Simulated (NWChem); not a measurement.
```json
[
 {"": "A", "SMILES": "OBS", "formula": "BH3SO", "geometry optimised at": "B3LYP/6-31G* (spherical d)"},
 {"": "B", "SMILES": "[Br][BiH][Br]", "formula": "BiHBr2", "geometry optimised at": "PBE0/def2-SVP"},
 {"": "C", "SMILES": "[AlH]([NH2])[CH]=C", "formula": "C2H6AlN", "geometry optimised at": "B3LYP/6-31G* (spherical d)"},
 {"": "D", "SMILES": "S[SiH](S)O", "formula": "SiH4S2O", "geometry optimised at": "PBE0/def2-SVP"}
]
```

Problem. Rank by dipole moment, lowest first, as NWChem gives it at MN15-L/def2-SVP; def2 core potentials past Kr. Flexible species stand in one conformer each, which need not be the lowest.

Solution. C (1.35 D), A (2.38 D), D (2.99 D), B (3.91 D)
